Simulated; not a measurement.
Correlation energies from several functionals, in hartree. Species: Cs+ [Xe]; Bh [Rn] 5f14 6d5 7s2; Be2+ [He]; Be3+ 1s1. Calculated with a radial shooting solver on a logarithmic mesh with Libxc functionals: non-relativistic Kohn-Sham, LDA (Slater exchange, Perdew-Wang correlation), spin-polarised, spherical densities, point nucleus. Every spin shell is full or empty, so the densities are truly spherical. Functionals are evaluated on that one density, not self-consistently.

| functional | Cs+ | Bh | Be2+ | Be3+ |
|---|---|---|---|---|
| PW92 | -5.2402 | -11.543 | -0.14967 | -0.037597 |
| Chachiyo | -5.1730 | -11.425 | -0.14643 | -0.037200 |
| PBE | -2.9476 | -6.9781 | -0.045606 | -0.0061970 |
| PBEsol | -3.3305 | -7.7626 | -0.058176 | -0.0086617 |
| OP (B88) | -2.6954 | -5.8198 | -0.065675 | 0 |
| TPSS | -2.9493 | -6.9718 | -0.046633 | 0 |
| SCAN | -2.9386 | -7.0533 | -0.041486 | 0 |
| Tao-Mo | -2.8500 | -6.8538 | -0.031651 | 0 |

Cost: 4 timed runs behind this needed 0.06 to 0.38 s of wall time each, on one thread (processor not recorded).
